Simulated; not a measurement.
Species: neutral mendelevium. Configuration: [Rn] 5f14 7s1 (not the ground configuration).

All-electron calculation, scalar-relativistic Kohn-Sham, SCAN, spin-unpolarised, spherical densities, finite nucleus; meta-GGA in the generalised Kohn-Sham scheme; Fermi nuclear charge, rms radius 5.89 fm (estimated from 0.836 A^(1/3) + 0.57 fm). Program: a radial shooting solver on a logarithmic mesh with Libxc functionals.

Energy parts (hartree):
part                       energy
total                 -35613.6449
kinetic                43760.5515
electron-nucleus      -91916.6102
Hartree                13105.0423
exchange-correlation    -562.6286

Orbitals (lengths in bohr, moments of r in powers of bohr; <r^-3> diverges for s and p1/2; r(max) is where P^2 peaks):
| orbital | occ. | eigenvalue (hartree) | r(max) | <r^4> | <r^-3> | <r> |
|---|---|---|---|---|---|---|
| 1s | 2 | -5378.365 | 0.006773 | 1.171e-07 | - | 0.01181 |
| 2s | 2 | -1044.884 | 0.04151 | 0.00001523 | - | 0.04948 |
| 2p | 6 | -835.6567 | 0.03659 | 0.00001547 | 71510 | 0.04750 |
| 3s | 2 | -271.8658 | 0.1183 | 0.0005352 | - | 0.1280 |
| 3p | 6 | -214.8269 | 0.1235 | 0.0006936 | 18020 | 0.1345 |
| 3d | 10 | -172.2017 | 0.1017 | 0.0005455 | 1815 | 0.1232 |
| 4s | 2 | -72.99132 | 0.2626 | 0.01032 | - | 0.2747 |
| 4p | 6 | -54.39021 | 0.2851 | 0.01511 | 4977 | 0.2999 |
| 4d | 10 | -38.06785 | 0.2877 | 0.01859 | 466.1 | 0.3101 |
| 4f | 14 | -21.71639 | 0.2461 | 0.01871 | 107.6 | 0.2996 |
| 5s | 2 | -16.65355 | 0.5334 | 0.1672 | - | 0.5570 |
| 5p | 6 | -10.69757 | 0.5989 | 0.2838 | 1284 | 0.6316 |
| 5d | 10 | -5.07483 | 0.6654 | 0.5462 | 101.9 | 0.7285 |
| 5f | 14 | -0.02582 | 0.8086 | 13.65 | 11.61 | 1.157 |
| 6s | 2 | -2.08717 | 1.126 | 4.487 | - | 1.249 |
| 6p | 6 | -0.80579 | 1.392 | 14.56 | 165.9 | 1.633 |
| 7s | 1 | -0.10939 | 3.417 | 712.0 | - | 4.218 |

The highest occupied level is 5f at -0.703 eV. Summed over all electrons, <r^2> = 80.53 bohr^2, which gives a Langevin (diamagnetic) susceptibility term of -63.8 x 10^-6 cm^3/mol. The electron density at the nucleus is 1.495e+07 e/bohr^3 (large components only). The density falls to 0.001 e/bohr^3 at r = 4.63 bohr.

Timing: the run behind this took 0.59 s of wall time on one thread (processor not recorded).
